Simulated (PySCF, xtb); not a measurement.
Si(H)(F)(OMe)(NH2) (CH6FNOSi), SMILES [SiH](OC)(N)F. Other conformers were not sampled.

Harmonic wavenumbers (cm⁻¹) from GFN2-xTB in xtb 6.7.1 at its own minimum, in rising order: 60, 88, 131, 156, 218, 294, 311, 365, 670, 703, 727, 768, 859, 968, 1133, 1143, 1171, 1418, 1482, 1486, 1499, 2363, 2956, 2969, 2990, 3508, 3555.

Q: What does PBE-D3(BJ)/def2-SVP in PySCF give at its own minimum? (Estimate from the structure and the level; the computed values follow.)

A: 75, 90, 147, 206, 247, 310, 346, 378, 686, 725, 799, 862, 885, 944, 1122, 1138, 1175, 1418, 1426, 1428, 1476, 2215, 2929, 3006, 3041, 3517, 3621. Paired by order, the mean absolute difference is 34 cm⁻¹ and the zero-point energies are 48.6 and 48.9 kcal/mol.
